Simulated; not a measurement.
Q: All-electron atom: Np67.2+ in [Ne] 3s(up 1, down 0.8) 3p6 3d8 (fractional occupations, a model configuration). Method: scalar-relativistic Kohn-Sham, r2SCAN, spin-polarised, spherical densities, finite nucleus; open shells are filled with parallel spins first (spin-orbit coupling, left out, can overturn this in heavy ions); meta-GGA in the generalised Kohn-Sham scheme; Fermi nuclear charge, rms radius 5.7436 fm; computed with a radial shooting solver on a logarithmic mesh with Libxc functionals. Some entries of the table are withheld. Estimate them.

| orbital | occ. | eigenvalue (eV) | <r> (bohr) |
|---|---|---|---|
| 1s up | 1 | -123876.5 | 0.01344 |
| 1s down | 1 | -123875.3 | 0.01344 |
| 2s up | 1 | -27019.91 | 0.05620 |
| 2s down | 1 | -27004.07 | 0.05618 |
| 2p up | 3 | (1) | 0.05245 |
| 2p down | 3 | (2) | 0.05242 |
| 3s up | 1 | -9964.606 | 0.1414 |
| 3s down | 0.8 | -9945.152 | 0.1415 |
| 3p up | 3 | (3) | 0.1443 |
| 3p down | 3 | (4) | 0.1444 |
| 3d up | 5 | (5) | 0.1301 |
| 3d down | 3 | (6) | 0.1303 |

A: 
(1) 2p up eigenvalue (eV): -23174.75
(2) 2p down eigenvalue (eV): -23161.23
(3) 3p up eigenvalue (eV): -8875.032
(4) 3p down eigenvalue (eV): -8856.009
(5) 3d up eigenvalue (eV): -8016.144
(6) 3d down eigenvalue (eV): -7992.505

The run behind this took 0.17 s of wall time on one thread (processor not recorded).
